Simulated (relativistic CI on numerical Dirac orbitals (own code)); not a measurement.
## One change at a time: Bh8+

Base calculation: Dirac-Coulomb-Breit CI, orbitals from a KLI potential per configuration, model QED, unscaled Slater integrals.

CI space (outside the closed core [Xe] 4f14 5d10): 5f13 6s2 6p6, 5f14 6s2 6p5, 5f13 6s2 6p5 6d, 5f12 6s2 6p6 6d, 5f13 6s2 6p5 6f, 5f14 6s 6p6, 5f12 6s2 6p6 7s, 5f13 6s2 6p5 7s, 5f12 6s2 6p6 5g, 5f13 6s 6p6 6d, 5f13 6s2 6p5 6g, 5f12 6s2 6p6 7p, 5f13 6s2 6p5 7p, 5f13 6s 6p6 6f, 5f12 6s2 6p6 6f, 5f11 6s2 6p6 6d 7p, 5f12 6s2 6p6 7d, 5f12 6s2 6p6 8s, 5f13 6s2 6p5 7d, 5f11 6s2 6p6 7s2, 5f11 6s2 6p5 6d 7s2, 5f10 6s2 6p6 6d 7s2, 5f11 6s2 6p5 6f 7s2. Double excitations out of closed p, d and f shells are left out; levels of such configurations are missing from the list, as are those of other unlisted configurations, and high levels can miss mixing partners.

The lowest level and the first level of each name with at least 55 % of one term (blank where a level has no safe partner in the second run):

```
                  Level  Base (cm⁻¹)  Shift (cm⁻¹)
   5f14 6s2 6p5 2P°_3/2            0             0
   5f13 6s2 6p6 2F°_7/2        16697           -60
   5f13 6s2 6p6 2F°_5/2        48966          +102
   5f14 6s2 6p5 2P°_1/2       256558         +1680
 5f13 6s2 6p5 6d 4D_7/2       321605          -167
5f13 6s2 6p5 6d 4I_15/2       352893          +458
5f13 6s2 6p5 6d 4H_13/2       357896          +831
5f13 6s2 6p5 6d 2H_11/2       358728              
 5f13 6s2 6p5 6d 4D_1/2       382062          +757
```

At this charge configurations can still be misplaced by up to about 7 % of their energy. Levels and lines within the n = 5 or 6 shells can be off by up to 10 % or somewhat more, and those that change n by about 2 %, since core polarisation is missing. Levels that differ in their count of f electrons can be misplaced by several ten thousand cm⁻¹, since the correlation energy of f electrons is missing or only estimated; rates across such gaps can be off by orders of magnitude. The computed lowest level isn't the tabulated ground level, which NIST ASD gives as 5f13 2F°7/2.

Task: One thing was changed in a second run, which moved the levels as shown. Which?
A. Breit term removed
B. configuration mixing switched off
C. QED terms removed
D. non-relativistic limit
E. P86 correlation estimate

Result: B. Configuration mixing switched off. Without mixing, levels that were pushed by configurations of the same parity and J return to their single-configuration places.

LS names give the leading component of a level, which can be under half, so a name can repeat, a term be missing and a line seem to break the LS rules.

Cost: two timed runs behind this needed 15 s of wall time each, on one thread of AMD EPYC 9R45 (Zen 5). The hosts were shared with other jobs, which can slow a run.
